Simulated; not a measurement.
All-electron atom: Rf7+ in [Rn] 5f11 (the NIST ground configuration).

Method: scalar-relativistic Kohn-Sham, PBE, spin-polarised, spherical densities, finite nucleus; open shells are filled with parallel spins first (spin-orbit coupling, left out, can overturn this in heavy ions); Fermi nuclear charge, rms radius 5.95 fm (estimated from 0.836 A^(1/3) + 0.57 fm); computed with a radial shooting solver on a logarithmic mesh with Libxc functionals.

Energy parts (hartree):
total: -38448.7089
kinetic: 48091.7211
electron-nucleus: -99602.3090
Hartree: 13650.4578
exchange-correlation: -588.5788

Orbitals (lengths in bohr, moments of r in powers of bohr; r(max) is where P^2 peaks; r(90%) holds 90 % of the orbital's charge):
orbital  occ.  eigenvalue (hartree)  r(90%)       <r^4>    r(max)      <r^2>
1s up       1             -5797.222  0.0211   9.865e-08  0.006353  0.0001812
1s down     1             -5797.222  0.0211   9.865e-08  0.006353  0.0001812
2s up       1             -1142.365  0.0742  0.00001262   0.03947   0.002660
2s down     1             -1142.364  0.0742  0.00001262   0.03947   0.002660
2p up       3             -901.0282  0.0752  0.00001338   0.03521   0.002577
2p down     3             -901.0273  0.0752  0.00001338   0.03521   0.002577
3s up       1             -302.2863   0.180   0.0004447    0.1129    0.01713
3s down     1             -302.2641   0.180   0.0004447    0.1129    0.01713
3p up       3             -237.0648   0.194   0.0005948    0.1191    0.01949
3p down     3             -237.0407   0.194   0.0005948    0.1190    0.01949
3d up       5             -190.9802   0.183   0.0004698   0.09804    0.01645
3d down     5             -190.9610   0.183   0.0004697   0.09804    0.01645
4s up       1             -85.22216   0.374    0.008477    0.2503    0.07714
4s down     1             -85.20823   0.374    0.008478    0.2503    0.07715
4p up       3             -64.03017   0.414     0.01274    0.2739    0.09382
4p down     3             -64.01885   0.414     0.01273    0.2739    0.09381
4d up       5             -46.46410   0.437     0.01555    0.2763     0.1012
4d down     5             -46.45118   0.437     0.01553    0.2764     0.1012
4f up       7             -29.17736   0.435     0.01508    0.2349    0.09396
4f down     7             -29.15640   0.435     0.01506    0.2349    0.09392
5s up       1             -23.14716   0.738      0.1315    0.5050     0.3076
5s down     1             -23.08489   0.737      0.1310    0.5047     0.3071
5p up       3             -16.24832   0.847      0.2266    0.5690     0.4007
5p down     3             -16.17103   0.846      0.2260    0.5685     0.4001
5d up       5             -10.07042   0.984      0.4074    0.6298     0.5256
5d down     5              -9.98558   0.984      0.4077    0.6291     0.5254
5f up       7              -4.33878    1.31       1.277    0.7263     0.8679
5f down     4              -4.25767    1.32       1.312    0.7261     0.8768
6s up       1              -6.36103    1.53       2.438     1.025      1.324
6s down     1              -6.29825    1.54       2.475     1.027      1.333
6p up       3              -4.52501    1.86       5.204     1.219      1.925
6p down     3              -4.48199    1.87       5.311     1.223      1.944

The highest occupied level is 5f down at -115.86 eV. The density falls to 0.001 e/bohr^3 at r = 2.75 bohr. The spin density at the nucleus is -16.13 e/bohr^3 (1s 0.04, 2s -4.19, 3s -29.08, 4s 26.93, 5s -79.28, 6s 69.45). Summed over all electrons, <r^2> = 35.50 bohr^2, which gives a Langevin (diamagnetic) susceptibility term of -28.1 x 10^-6 cm^3/mol. The electron density at the nucleus is 1.951e+07 e/bohr^3 (large components only).

Run time: the run behind this needed 0.36 s of wall time on one thread (processor not recorded).
